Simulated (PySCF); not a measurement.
A species of formula C6H4ClF has this rotational fingerprint, computed with PBE0-D3(BJ)/def2-SVP geometry optimisation, gas phase in PySCF:

```
Rotational constants : A = 5669, B = 955.5, C = 817.7 MHz
Dipole components    : |μa| = 0.21 D, |μb| = 0.00 D, |μc| = 0.00 D
Inertial defect      : 0.00 u·Å²
κ                    : -0.94
```

Task: Which candidate fits, each taken in the one conformer that was computed?
A. `Fc1ccc(Cl)cc1`
B. `c1ccc(Cl)cc1F`
C. `Fc1ccccc1Cl`

Result: A. It is Fc1ccc(Cl)cc1, a near-prolate asymmetric top, point group C2v. The candidates at the same level (rigid rotor, commonest isotopes):

| SMILES | A (MHz) | B (MHz) | C (MHz) | μa (D) | μb (D) | μc (D) | Δ (u·Å²) | point group | rotor |
| --- | --- | --- | --- | --- | --- | --- | --- | --- | --- |
| Fc1cccc(Cl)c1 | 3438 | 1176 | 876.1 | 0.41 | 1.35 | 0.00 | 0.00 | Cs | asymmetric top |
| Fc1ccccc1Cl | 2929 | 1552 | 1015 | 2.13 | 0.87 | 0.00 | 0.00 | Cs | asymmetric top |
| Fc1ccc(Cl)cc1 | 5669 | 955.5 | 817.7 | 0.21 | 0.00 | 0.00 | 0.00 | C2v | near-prolate asymmetric top |

`Fc1cccc(Cl)c1` has A 39 % too low; `Fc1ccccc1Cl` has B 62 % too high. In the right answer the symmetry axis of this C2v structure is a, so μb and μc vanish by symmetry. No structure here is proved a minimum.

Cost: 3 timed runs behind this (PBE0-D3(BJ)/def2-SVP geometry optimisation; inputs of 12 atoms) took 31 to 56 s of wall time each, on one thread of Arm Neoverse V2 (where recorded). Some hosts were shared with other jobs, which can slow a run.
